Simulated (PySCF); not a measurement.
The dipole of `CC(C)(C)c1cnns1` from its density and from atomic charges.

Coordinates (GFN2-xTB, Å) and charges (e) from the PBE0/pcSseg-1 density (PySCF):

| atom | x | y | z | Mulliken | IAO | Hirshfeld | ESP-fitted |
| --- | --- | --- | --- | --- | --- | --- | --- |
| C1 | -1.237 | -1.026 | -0.481 | -0.1519 | -0.4161 | -0.1141 | -0.4530 |
| C2 | -0.438 | 0.152 | 0.080 | -0.5859 | +0.0512 | +0.0241 | +0.2860 |
| C3 | -0.797 | 1.432 | -0.686 | -0.1286 | -0.4122 | -0.1200 | -0.4912 |
| C4 | -0.763 | 0.334 | 1.569 | -0.1283 | -0.4122 | -0.1199 | -0.4759 |
| C5 | 1.029 | -0.101 | -0.066 | -0.3420 | -0.1555 | -0.0090 | -0.0220 |
| C6 | 1.709 | -1.172 | -0.598 | +0.2039 | -0.1150 | -0.0332 | +0.2395 |
| N7 | 3.042 | -1.037 | -0.553 | -0.1994 | -0.1287 | -0.1077 | -0.3260 |
| N8 | 3.450 | 0.031 | -0.040 | -0.2707 | -0.3021 | -0.1282 | -0.1657 |
| S9 | 2.221 | 1.024 | 0.464 | +0.4384 | +0.4408 | +0.1763 | +0.1419 |
| H10 | -0.997 | -1.943 | 0.052 | +0.1232 | +0.1413 | +0.0425 | +0.1181 |
| H11 | -1.021 | -1.169 | -1.538 | +0.1232 | +0.1413 | +0.0425 | +0.1182 |
| H12 | -2.301 | -0.832 | -0.371 | +0.1211 | +0.1437 | +0.0459 | +0.1449 |
| H13 | -0.272 | 2.289 | -0.268 | +0.1145 | +0.1380 | +0.0335 | +0.1335 |
| H14 | -1.866 | 1.618 | -0.624 | +0.1148 | +0.1409 | +0.0446 | +0.1578 |
| H15 | -0.523 | 1.338 | -1.735 | +0.1205 | +0.1458 | +0.0402 | +0.1260 |
| H16 | -0.235 | 1.195 | 1.974 | +0.1145 | +0.1380 | +0.0335 | +0.1306 |
| H17 | -1.831 | 0.488 | 1.703 | +0.1148 | +0.1409 | +0.0446 | +0.1538 |
| H18 | -0.469 | -0.549 | 2.134 | +0.1204 | +0.1458 | +0.0403 | +0.1218 |
| H19 | 1.288 | -2.062 | -1.024 | +0.0973 | +0.1742 | +0.0641 | +0.0616 |

Task: Compute μ = Σ q r for each scheme (1 e·Å = 4.803 D) and compare with the dipole of the full density.

Result: The full density gives (-4.54, 0.59, 0.36) D, 4.59 D in size; dipole vectors point from the negative to the positive end.

```json
{"scheme": "Mulliken", "μx": "-4.47", "μy": "1.60", "μz": "0.85", "size (D)": "4.82", "share of the full size (%)": "105", "angle to the full dipole (°)": "14"}
{"scheme": "IAO", "μx": "-3.86", "μy": "1.95", "μz": "1.01", "size (D)": "4.44", "share of the full size (%)": "97", "angle to the full dipole (°)": "21"}
{"scheme": "Hirshfeld", "μx": "-2.20", "μy": "0.85", "μz": "0.45", "size (D)": "2.40", "share of the full size (%)": "52", "angle to the full dipole (°)": "15"}
{"scheme": "ESP-fitted", "μx": "-4.47", "μy": "0.60", "μz": "0.37", "size (D)": "4.53", "share of the full size (%)": "99", "angle to the full dipole (°)": "0"}
```

Task: Which set comes closest?

Result: Length of the difference vector: ESP-fitted 0.07 D, Mulliken 1.13 D, IAO 1.66 D, Hirshfeld 2.36 D. Closest: ESP-fitted. ESP charges are fitted to the potential around the molecule, whose slowest-falling term is the dipole's. The schemes that divide the density aren't constrained to reproduce the dipole.

Task: What is left for the Hirshfeld atoms' own dipoles?

Result: The Hirshfeld atoms' densities add up to the full density, so μ = Σ q r + Σ (atomic dipoles). The atomic dipoles sum to (-4.54, 0.59, 0.36) − (-2.20, 0.85, 0.45) = (-2.34, -0.26, -0.09) D, 2.36 D in size.

Task: With the origin at the mean of the coordinates, (-0.001, 0.000, 0.000) Å, which are the largest single terms, by size, of the ESP-fitted dipole along the direction of the full one?

Result: N7 +4.99, N8 +2.72, C1 -2.29, C6 -2.17, C3 -2.16 D; all 19 atoms together +4.53 D. The single terms depend on the origin, their sum doesn't.

Task: Give the size of the full dipole in other units.

Result: 4.59 D = 1.805 au = 0.955 e·Å = 15.31 × 10⁻³⁰ C·m.

Geometry: GFN2-xTB; no solvent, vibrations or thermal averaging.

The values belong to the conformer `[CH3:1][C:2]([CH3:3])([CH3:4])[c:5]1[cH:6][n:7][n:8][s:9]1`: C1–C2–C5–C6 0°.

The PBE0/pcSseg-1 NMR shielding run behind this (19 atoms in its input) needed 83 s (wall time) on one thread (processor not recorded).
